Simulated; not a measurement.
Computed with an electronic-structure code on PBE0-D4/def2-TZVP structures; ΔE is electronic, products minus reactants. CBS: MP2 limit from def2 TZ/QZ plus the TZ coupled-cluster correction, frozen cores. Functionals use def2-TZVPP. B3LYP here is the variant with VWN-RPA as its local correlation; programs differ in this. Each species was taken in one conformer, which may not be the lowest. Close contacts that the SMILES don't draw, and that count in the energies: Si···N 2.37 Å in `NC1NC[SiH2]1`.

Reaction (isomerisation): `NC1NC[SiH2]1` → `C[SiH2]C(=N)N`

(1) Is it downhill or uphill in electronic energy at CCSD(T)/CBS, and by how much? (An estimate is asked.)

(2) What do these levels give: B3LYP-D4, HF/def2-TZVPP, MP2/def2-TZVPP, MP2/def2-QZVPP, HF/CBS(def2), MP2/CBS(def2)? (Estimate.)

Largest T1 diagnostic among the species: 0.013.

Results:

(1) The calculation gave: Downhill: ΔE = -123.8 kJ/mol.

(2) Computed: B3LYP-D4 -140.9, HF/def2-TZVPP -150.2, MP2/def2-TZVPP -124.1, MP2/def2-QZVPP -122.5, HF/CBS(def2) -149.8, MP2/CBS(def2) -121.6 kJ/mol.

From PBE to PBE0 (25 % exact exchange), in def2-TZVPP and without D4, ΔE moves by +6.7 kJ/mol. In def2-TZVPP, CCSD(T) changes the Hartree–Fock value by +23.8 kJ/mol (the triples alone add −0.2 kJ/mol) and MP2 changes it by +26.1 kJ/mol.

Wall times of runs on species here (13 atoms): PBE0-D4/def2-TZVPP single point (2 runs), 3.1 to 4.6 s each; PBE0-D4/def2-TZVP relaxation (2 runs), 43 to 44 s each; MP2/def2-QZVPP single point (2 runs), 29 to 59 s each; CCSD(T)/def2-TZVPP single point (2 runs), 3.7 to 4.6 min each. They ran on 4 threads of Arm Neoverse V1 (where recorded). Some hosts were shared with other jobs. The program was a development build.
